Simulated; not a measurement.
Reaction (formal exchange of groups at the Se–C bond): `FC1([SeH])O[SiH2]1` + `[SiH3]Cl` → `Cl[SiH2][SeH]` + `FC1O[SiH2]1`

Calculated with an electronic-structure code (gas phase, PBE0-D4/def2-TZVP geometries, no zero-point term in ΔE). CCSD(T)/CBS is the MP2 limit (def2-TZVPP, def2-QZVPP) plus CCSD(T) − MP2 in def2-TZVPP, frozen cores. This one scheme is used for every species. For Se outer-core shells are correlated without core-valence functions, which leaves a few kJ/mol of doubt a bond. Scalar relativity is left out up to krypton. Each species was taken in one conformer, which may not be the lowest.

`FC1([SeH])O[SiH2]1`:

Cartesian coordinates in Å:
```
F -0.949 -0.778 -1.400
C -0.537 -0.142 -0.277
Se -1.692 -0.539 1.235
O -0.409 1.248 -0.472
Si 1.120 0.602 -0.164
H -1.308 -1.956 1.267
H 1.734 0.964 1.128
H 2.042 0.602 -1.318
```

`[SiH3]Cl`:

Z-matrix (Å, degrees):
```
Si
Cl 1 2.054
H 1 1.481 2 108.5
H 1 1.481 2 108.5 3 -120.0
H 1 1.481 2 108.5 3 120.0
```

`Cl[SiH2][SeH]`:

```xyz
6

Cl    2.256    0.591   -0.280
Si    0.344   -0.142   -0.339
Se   -0.746    0.813    1.409
H    -0.264    0.234   -1.635
H     0.404   -1.615   -0.212
H    -1.995    0.119    1.057
```

`FC1O[SiH2]1`:

Cartesian coordinates in Å:
```
F 1.603 0.914 0.685
C 0.890 0.120 -0.158
O 0.347 -1.016 0.492
Si -0.916 -0.025 0.000
H 1.503 -0.123 -1.026
H -1.636 0.695 1.069
H -1.790 -0.566 -1.062
```

```csv
species,MP2/def2-TZVPP energy (Eh)
`FC1([SeH])O[SiH2]1`,-2903.78865
`[SiH3]Cl`,-750.56877
`Cl[SiH2][SeH]`,-3150.71241
`FC1O[SiH2]1`,-503.68245
```

(1) Work out ΔE.

Largest T1 diagnostic among the species: 0.015.

Answers

(1) ΔE = (-3150.71241) + (-503.68245) − (-2903.78865) − (-750.56877) = -0.03744 Eh = -98.3 kJ/mol. CCSD(T)/CBS gives -101.7 kJ/mol.

In def2-TZVPP, CCSD(T) changes the Hartree–Fock value by +12.5 kJ/mol (the triples alone add +2.9 kJ/mol) and MP2 changes it by +10.7 kJ/mol. From PBE to PBE0 (25 % exact exchange), in def2-TZVPP and without D4, ΔE moves by −6.3 kJ/mol.

Wall-clock times of runs on species here (5 to 8 atoms): PBE0-D4/def2-TZVPP single point (4 runs), 1.1 to 3.3 s each on 2 to 4 threads; PBE0-D4/def2-TZVP relaxation (4 runs), 5.5 to 43 s each on 2 to 4 threads; MP2/def2-QZVPP single point (3 runs), 13 to 21 s each on 2 to 4 threads; CCSD(T)/def2-QZVPP single point, 24 s on 2 threads; CCSD(T)/def2-TZVPP single point (4 runs), 2.6 s to 2.8 min each on 2 to 4 threads; PBE0-D4/def2-TZVP vibrational analysis (3 runs), 13 to 80 s each on 2 threads. The processor was Arm Neoverse V1 (where recorded). Some hosts were shared, and the program was a development build.
